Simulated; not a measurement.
Results of a calculation; reference values are marked as such.
Orbital eigenvalues (eV) of neutral mendelevium, [Rn] 5f13 7s2, at several levels of relativity; Dirac values are averaged over j with weights 2j + 1. Spin-unpolarised spherical Kohn-Sham, PBE, point nucleus unless stated (finite: rms radius 5.8921 fm), a radial shooting solver on a logarithmic mesh with Libxc functionals. A level marked "c x" has the speed of light scaled by that factor and shares open shells by 2j + 1; other Dirac levels either fill j = l - 1/2 first or share by 2j + 1.

4p: non-rel. -1320.3; Dirac, 2j+1 shares -1506.0; Dirac, c x 1.5 -1389.8; Dirac, c x 10 -1321.7; change of magnitude, last against first (%) +0.11
4d: non-rel. -1037.2; Dirac, 2j+1 shares -1028.0; Dirac, c x 1.5 -1035.0; Dirac, c x 10 -1037.2; change of magnitude, last against first (%) 0.00
4f: non-rel. -641.01; Dirac, 2j+1 shares -588.84; Dirac, c x 1.5 -619.31; Dirac, c x 10 -640.54; change of magnitude, last against first (%) -0.07
5s: non-rel. -317.87; Dirac, 2j+1 shares -452.68; Dirac, c x 1.5 -364.77; Dirac, c x 10 -318.78; change of magnitude, last against first (%) +0.29
5p: non-rel. -255.88; Dirac, 2j+1 shares -301.83; Dirac, c x 1.5 -272.71; Dirac, c x 10 -256.22; change of magnitude, last against first (%) +0.13
5d: non-rel. -145.57; Dirac, 2j+1 shares -140.76; Dirac, c x 1.5 -143.74; Dirac, c x 10 -145.53; change of magnitude, last against first (%) -0.03
6s: non-rel. -39.824; Dirac, 2j+1 shares -61.618; Dirac, c x 1.5 -46.645; Dirac, c x 10 -39.948; change of magnitude, last against first (%) +0.31
6p: non-rel. -23.294; Dirac, 2j+1 shares -27.086; Dirac, c x 1.5 -24.316; Dirac, c x 10 -23.311; change of magnitude, last against first (%) +0.07
5f: non-rel. -14.905; Dirac, 2j+1 shares -5.2062; Dirac, c x 1.5 -10.597; Dirac, c x 10 -14.809; change of magnitude, last against first (%) -0.65
7s: non-rel. -3.3631; Dirac, 2j+1 shares -4.1071; Dirac, c x 1.5 -3.5724; Dirac, c x 10 -3.3669; change of magnitude, last against first (%) +0.11
6d (empty): non-rel. -2.1642; Dirac, c x 1.5 -1.3670; Dirac, c x 10 -2.1460; change of magnitude, last against first (%) -0.84
7p (empty): non-rel. -1.3423; Dirac, c x 1.5 -1.1705; Dirac, c x 10 -1.3389; change of magnitude, last against first (%) -0.25

Cost: 4 timed runs behind this took 0.2 to 0.3 s of wall time each, on one thread (processor not recorded).
